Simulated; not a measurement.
Consider the formal exchange of groups at the Si–N bond: `C=C[Si](N)(O)[SiH3]` + SiH₄ → `C=C[Si](O)([SiH3])[SiH3]` + NH₃.

Gas-phase electronic energies from the program, PBE0-D4/def2-TZVP geometries. CBS: MP2 limit from def2 TZ/QZ plus the TZ coupled-cluster correction, frozen cores. This one scheme is used for every species. Functionals use def2-TZVPP. B3LYP here is the variant with VWN-RPA as its local correlation; programs differ in this. Each species was taken in one conformer, which may not be the lowest.

`C=C[Si](N)(O)[SiH3]`:

Cartesian coordinates in Å:
```
C -1.994 1.352 -0.612
C -0.676 1.281 -0.443
Si 0.153 -0.154 0.404
N 1.342 0.535 1.424
O -0.989 -1.089 1.156
Si 1.191 -1.633 -1.083
H -2.472 2.184 -1.122
H -2.653 0.568 -0.249
H -0.060 2.084 -0.845
H 1.250 1.460 1.809
H 2.034 -0.013 1.906
H -1.441 -0.695 1.905
H 2.120 -2.545 -0.354
H 1.994 -0.871 -2.079
H 0.201 -2.465 -1.818
```

SiH₄:

Cartesian coordinates in Å:
```
Si 0.000 0.000 0.000
H 1.393 0.121 0.499
H -0.948 0.242 1.116
H -0.214 -1.365 -0.544
H -0.231 1.001 -1.072
```

`C=C[Si](O)([SiH3])[SiH3]`:

```xyz
16

C    -1.310   -1.997   -1.180
C    -0.242   -1.223   -0.997
Si   -0.195    0.164    0.244
O    -1.591    0.198    1.142
Si   -0.064    2.223   -0.865
Si    1.698   -0.146    1.607
H    -1.322   -2.805   -1.905
H    -2.224   -1.844   -0.614
H     0.646   -1.412   -1.599
H    -1.706   -0.495    1.794
H    -1.275    2.462   -1.695
H     1.129    2.204   -1.758
H     0.093    3.344    0.101
H     2.904   -0.371    0.762
H     1.946    1.036    2.477
H     1.513   -1.338    2.484
```

NH₃:

```xyz
4

N    -0.231   -0.104    0.123
H    -0.299   -0.131   -0.887
H    -0.068    0.861    0.384
H     0.598   -0.625    0.379
```

```json
{"level": "PBE-D4", "ΔE (kJ/mol)": "48.0", "difference from CCSD(T)/CBS": "-19.9"}
{"level": "r2SCAN-D4", "ΔE (kJ/mol)": "62.4", "difference from CCSD(T)/CBS": "-5.5"}
{"level": "PBE0-D4", "ΔE (kJ/mol)": "54.7", "difference from CCSD(T)/CBS": "-13.2"}
{"level": "B3LYP-D4", "ΔE (kJ/mol)": "66.8", "difference from CCSD(T)/CBS": "-1.1"}
{"level": "ωB97X-V", "ΔE (kJ/mol)": "69.2", "difference from CCSD(T)/CBS": "1.3"}
{"level": "ωB97M-V", "ΔE (kJ/mol)": "74.6", "difference from CCSD(T)/CBS": "6.7"}
{"level": "B2PLYP", "ΔE (kJ/mol)": "73.3", "difference from CCSD(T)/CBS": "5.4"}
{"level": "PBE", "ΔE (kJ/mol)": "50.5", "difference from CCSD(T)/CBS": "-17.4"}
{"level": "r2SCAN", "ΔE (kJ/mol)": "63.2", "difference from CCSD(T)/CBS": "-4.7"}
{"level": "PBE0", "ΔE (kJ/mol)": "57.3", "difference from CCSD(T)/CBS": "-10.6"}
{"level": "B3LYP", "ΔE (kJ/mol)": "70.8", "difference from CCSD(T)/CBS": "2.9"}
{"level": "HF/def2-TZVPP", "ΔE (kJ/mol)": "89.2", "difference from CCSD(T)/CBS": "21.3"}
{"level": "MP2/def2-TZVPP", "ΔE (kJ/mol)": "74.6", "difference from CCSD(T)/CBS": "6.7"}
{"level": "SCS-MP2/def2-TZVPP", "ΔE (kJ/mol)": "77.5", "difference from CCSD(T)/CBS": "9.6"}
{"level": "CCSD/def2-TZVPP", "ΔE (kJ/mol)": "72.4", "difference from CCSD(T)/CBS": "4.5"}
{"level": "CCSD(T)/def2-TZVPP", "ΔE (kJ/mol)": "69.3", "difference from CCSD(T)/CBS": "1.4"}
{"level": "HF/def2-QZVPP", "ΔE (kJ/mol)": "90.1", "difference from CCSD(T)/CBS": "22.2"}
{"level": "MP2/def2-QZVPP", "ΔE (kJ/mol)": "74.1", "difference from CCSD(T)/CBS": "6.2"}
{"level": "SCS-MP2/def2-QZVPP", "ΔE (kJ/mol)": "77.0", "difference from CCSD(T)/CBS": "9.1"}
{"level": "HF/CBS(def2)", "ΔE (kJ/mol)": "90.2", "difference from CCSD(T)/CBS": "22.3"}
{"level": "MP2/CBS(def2)", "ΔE (kJ/mol)": "73.2", "difference from CCSD(T)/CBS": "5.3"}
{"level": "CCSD/CBS(def2)", "ΔE (kJ/mol)": "71.0", "difference from CCSD(T)/CBS": "3.1"}
{"level": "CCSD(T)/CBS", "ΔE (kJ/mol)": "67.9", "difference from CCSD(T)/CBS": "0"}
```

Largest T1 diagnostic among the species: 0.013.

The D4 term adds −4.0 kJ/mol with B3LYP and −2.6 kJ/mol with PBE0; it sums over pairs of atoms, weighted by their polarisabilities, and B3LYP, whose exchange is more repulsive, gets the larger term. In def2-TZVPP, CCSD(T) changes the Hartree–Fock value by −19.9 kJ/mol (the triples alone add −3.1 kJ/mol) and MP2 changes it by −14.6 kJ/mol. From PBE to PBE0 (25 % exact exchange), in def2-TZVPP and without D4, ΔE moves by +6.8 kJ/mol.

CCSD(T)/CBS has its own doubt, a few kJ/mol and more with outer-core shells, so smaller differences from it don't rank the levels.

Wall-clock times of runs on species here (4 to 16 atoms): PBE0-D4/def2-TZVPP single point (4 runs), 0.45 to 2.5 s each on 2 threads, plus one NVIDIA H100 GPU for 2 of the runs; PBE-D4/def2-TZVPP single point (4 runs), 0.6 to 3.2 s each on 2 threads, plus one NVIDIA H100 GPU for 2 of the runs; r2SCAN-D4/def2-TZVPP single point (4 runs), 1.2 to 3.2 s each on 2 threads, plus one NVIDIA H100 GPU for 2 of the runs; MP2/def2-QZVPP single point (2 runs), 3.7 to 6.5 s each on one NVIDIA H100 GPU, with 2 threads; PBE0-D4/def2-TZVP vibrational analysis (3 runs), 7.5 s to 2.3 min each on 2 threads, plus one NVIDIA H100 GPU for one of the runs; PBE0-D4/def2-TZVP relaxation (4 runs), 2 to 34 s each on 2 threads, plus one NVIDIA H100 GPU for 2 of the runs. The processor was AMD EPYC 7R13 (where recorded). Some hosts and some GPUs were shared, and the program was a development build.
